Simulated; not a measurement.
Saddle point of CH7AlO4, singlet (AlH₃O₃ ([OH][Al]([OH])[OH]) + CH₄O ([CH3][OH]) → CH₅AlO₃ ([CH3][O][Al]([OH])[OH]) + H₂O (still joined by a long Al–O bond); bonds formed: O2–H5; dative contacts that become bonds: Al1–O6; bonds broken: H5–O6; bonds weakened to dative contacts: Al1–O2), PBE0-D4/def2-TZVP structure:

```xyz
13
angstrom
Al -0.3973 -0.6917 0.6288
O 1.3900 -1.2115 0.5392
O -1.2681 -1.4155 -0.6452
O -1.1167 -0.6356 2.1645
H 1.3387 -0.1014 0.0709
O 0.4932 0.8074 0.0500
C 0.2432 1.6270 -1.0692
H 1.6306 -1.9113 -0.0705
H -2.1343 -1.7925 -0.5081
H -0.7011 -0.2424 2.9280
H -0.6237 2.2619 -0.8703
H 1.1068 2.2712 -1.2507
H 0.0387 1.0344 -1.9670
```

Energies are electronic, without zero-point energy. Barriers and step energies count from the start structure reached by relaxing down the imaginary mode; all methods use the PBE0-D4 structures, on which another method's saddle can fall below an end. Computed with an electronic-structure code (basis: def2-TZVPP, with def2-QZVPP for the basis limit); correlated methods freeze the cores. B3LYP uses VWN-RPA correlation. Extrapolation: Hartree–Fock as exp(−7.88 √X), correlation as X^−2.97.

```csv
method,barrier (kcal/mol),step energy (kcal/mol)
SPW92,3.96,2.02
PBE-D4,7.81,2.52
BLYP-D4,10.05,3.25
r2SCAN-D4,9.76,2.96
B97M-V,13.19,2.72
PBE0-D4,10.03,2.69
B3LYP-D4,11.53,3.31
r2SCAN0-D4,11.25,3.01
BHLYP-D4,14.34,3.56
CAM-B3LYP-D4,11.63,3.41
wB97X-V,?,3.41
wB97M-V,12.31,3.28
B2PLYP,11.97,3.26
PBE-QIDH,11.50,2.94
RPA on PBE,12.31,3.65
HF,?,3.74
MP2,?,3.49
CCSD,14.03,3.61
CCSD(T),12.71,3.52
```

(1) Fill in the withheld barriers. (An estimate is asked for; the value comes from the calculation.)

No T1 diagnostic of these runs exceeds 0.012.

Results:

(1) The calculation gives: HF 20.13; MP2 11.56; wB97X-V 12.08 kcal/mol. Each is the energy of the saddle less that of the start structure, by the same method.

For comparison, the barrier by CCSD(T) at an estimated basis limit (MP2 extrapolated from triple and quadruple zeta, plus CCSD(T) − MP2 in triple zeta) is 13.33 kcal/mol.

Labels in which every atom is bracketed show which atoms are joined, not bond orders.

For scale, one of the runs: CCSD(T)/def2-TZVPP, 295 basis functions, launched by `dft run in.yaml --threads 8 --pin off --events-out ev --progress --plain --max-ram 19148MiB`. Hardware: 8 CPU threads of an Arm Neoverse V2, shared host. Wall time 3.6 min; peak host memory 10 GiB.
